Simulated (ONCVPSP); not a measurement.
What one change does to a pseudopotential (Pu, ONCV)

| Property | Result |
| --- | --- |
| Element | Pu |
| Generator | ONCVPSP 4.0.1 |
| Type | optimised norm-conserving Vanderbilt (ONCV) |
| Functional | PBEsol |
| Relativity | fully relativistic |
| Frozen core | [Xe] 4f14 5d10 |
| Valence charge | 16 |
| Reference configuration | 5f6 6s2 6p6 7s0.5 (charge +1.5) |
| Partial waves | 6s+7s: rc 2.60 bohr, ncon 4, nbas 7, qcut 3.8 1/bohr, 2 projectors; 6p: rc 1.75 bohr, ncon 3, nbas 8, qcut 5 1/bohr, 2 projectors, debl 0.9 Ha; d scattering state at 0.31 Ha: rc 2.40 bohr, ncon 3, nbas 8, qcut 4.4 1/bohr, 2 projectors, debl 3.7 Ha; 5f: rc 1.90 bohr, ncon 3, nbas 8, qcut 9.9 1/bohr, 2 projectors, debl 3.2 Ha |
| Local potential | polynomial inside 1.20 bohr (lpopt 3, dvloc0 2 Ha) |
| Core correction | polynomial model core, fcfact 0.45 |

Open shells are filled in proportion to 2j + 1.

In the p channel the program set the typed energies aside and used -1.092, 0.250 Ha (j = l + 1/2; the other j can differ). In the d channel the program set the typed energies aside and used 0.050, 3.750 Ha (j = l + 1/2; the other j can differ).

All-electron outer shells of the reference configuration (PBEsol, scalar-relativistic, ld1.x):

```tsv
shell	level (eV)	outermost node (bohr)	outermost maximum (bohr)
6s	-58.78	0.75	1.29
6p	-32.11	0.85	1.56
7s	-11.64	1.68	3.22
5f	-11.58	0.42	0.99
```

Change: f: rc 1.34.

Cutoffs: the cutoffs (Ha) at which the residual kinetic energy of the hardest occupied pseudo-wave falls to 1 and 0.1 mHa per electron; they do not see the model core or the augmentation charge, which bear on the density cutoff. Errors are all-electron minus pseudo energies relative to the spin-unpolarised reference configuration.

Task: What does the change do?

Result: The potential gets harder (35 Ha and 71 Ha → 45 Ha and 76 Ha); both files keep a bound ghost (s); of the 4 tests that both files solve, the error grows in 0 and shrinks in 1 by more than 15 % and 0.3 meV (median size 1.2 → 0.9 meV). A smaller radius makes the pseudo-wave follow the all-electron one further in, where it bends more sharply, so more plane waves are needed.

| quantity | base | changed |
| --- | --- | --- |
| cutoff, loose | 35 Ha | 45 Ha |
| cutoff, tight | 71 Ha | 76 Ha |
| loose cutoff by channel | s 6.0 Ha, p 13 Ha, f 35 Ha | s 6.0 Ha, p 13 Ha, f 45 Ha |
| bound ghosts | s | s |
| GHOST(+) flags under 300 eV | p3/2 at 69.8 eV, p1/2 at 112.3 eV, d5/2 at 160.4 eV, d3/2 at 164.1 eV | p3/2 at 69.8 eV, p1/2 at 112.3 eV, d5/2 at 160.4 eV, d3/2 at 164.1 eV |
| error for 5f6 6s2 6p6 7s2, meV [ΔE -11.52 eV] | -2.3 | -2.2 |
| error for 5f6 6s2 6p6 7s1, meV [ΔE -5.14 eV] | -0.1 | 0.0 |
| error for 5f6 6s2 6p6 7s0, meV [ΔE 6.52 eV] | -0.1 | -0.1 |
| error for 5f7 6s2 6p6 7s0, meV [ΔE -3.00 eV] | +9.2 | +1.7 |
| s: phases at 2.63 bohr within 0.05 rad from the reference energy up to (Ha; the scan ends near 5) | 3.2 | 3.2 |
| p3/2: phases at 1.77 bohr within 0.05 rad from the reference energy up to (Ha; the scan ends near 5) | 2.5 | 2.5 |
| p1/2: phases at 1.77 bohr within 0.05 rad from the reference energy up to (Ha; the scan ends near 5) | 3.0 | 3.0 |
| d5/2: phases at 2.44 bohr within 0.05 rad from the reference energy up to (Ha; the scan ends near 5) | 2.8 | 2.8 |
| d3/2: phases at 2.44 bohr within 0.05 rad from the reference energy up to (Ha; the scan ends near 5) | 2.5 | 2.5 |
| rms error of d²Exc/dni dnj with the model core, mHa | 2.47 | 2.30 |

 A true bound ghost makes a file unfit for plane-wave use even where its test errors are small: the radial tests pick states by their node count and pass the ghost by.

The phases are scanned on a grid, which can step over a narrow ghost, so a range of agreement may be shorter than given.

Cost: of two timed runs behind this, the shorter took 8.5 s of wall time and the longer 8.6 s, on one thread (processor not recorded).
